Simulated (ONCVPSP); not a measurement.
# Es, ONCV: configuration errors across variants

Es (Z = 99), optimised norm-conserving Vanderbilt (ONCV), made with ONCVPSP 4.0.1 (PBE, scalar-relativistic). Core [Xe] 4f14 5d10, reference 5f11 6s2 6p6 7s1 7p1. Waves: 6s+7s: rc 2.45 bohr, ncon 3, nbas 8, qcut 4.8 1/bohr, 2 projectors; 6p+7p: rc 2.30 bohr, ncon 4, nbas 8, qcut 4.6 1/bohr, 2 projectors; d scattering state at 0.07 Ha: rc 2.40 bohr, ncon 4, nbas 9, qcut 4.1 1/bohr, 2 projectors, debl 2.2 Ha; 5f: rc 1.60 bohr, ncon 3, nbas 8, qcut 12.8 1/bohr, 2 projectors, debl 3.2 Ha. Local part: polynomial inside 1.00 bohr (lpopt 5, dvloc0 3 Ha). Core correction: Teter function, fcfact 2.25, rcfact 1.25.

In the d channel the program set the typed energies aside and used 0.050, 2.250 Ha.

All-electron excitation energies from the reference (eV): (1) 5f11 6s2 6p6 7s2 7p0 -3.323; (2) 5f11 6s2 6p6 7s1 7p0 3.341; (3) 5f11 6s2 6p6 7s0 7p0 15.820; (4) 5f11 6s2 6p6 7s1.5 7p0 -0.673.

A true bound ghost makes a file unfit for plane-wave use even where its test errors are small: the radial tests pick states by their node count and pass the ghost by.

Errors AE − PS in meV (a dash: test not solved or not reliable):

```tsv
change	(1)	(2)	(3)	(4)	bound ghosts	GHOST(+) flags above zero
base	+2.4	-2.3	-10	+0.5	s, p	d
all radii but the core radius scaled by about 0.88 (s 2.16, p 2.04, d 2.12, f 1.42 bohr); local potential polynomial inside 0.88 bohr (lpopt 5, dvloc0 3 Ha)	+2.5	-2.3	-10	+0.6	s, p, f	d
all radii but the core radius scaled by about 1.10 (s 2.70, p 2.52, d 2.64, f 1.76 bohr); local potential polynomial inside 1.10 bohr (lpopt 5, dvloc0 3 Ha)	+2.4	-2.3	-10	+0.5	s	p, d
all radii but the core radius scaled by about 1.20 (s 2.94, p 2.76, d 2.88, f 1.92 bohr); local potential polynomial inside 1.20 bohr (lpopt 5, dvloc0 3 Ha)	+2.6	-2.3	-10	+0.6	s	p
all radii but the core radius scaled by about 1.31 (s 3.20, p 3.00, d 3.14, f 2.10 bohr); local potential polynomial inside 1.30 bohr (lpopt 5, dvloc0 3 Ha)	+3.1	-2.1	-11	+0.6	s	p, d
```

Task: Give the same row for: all radii but the core radius scaled by about 0.80 (s 1.96, p 1.84, d 1.92, f 1.28 bohr); local potential polynomial inside 0.80 bohr (lpopt 5, dvloc0 3 Ha).

Result: +2.7, -2.3, -10, +0.7; bound ghosts: s, p, d; GHOST(+) flags above zero: s.

Cost: 6 timed runs behind this took 8.2 to 9.4 s of wall time each (median 8.8 s), on one thread (processor not recorded).
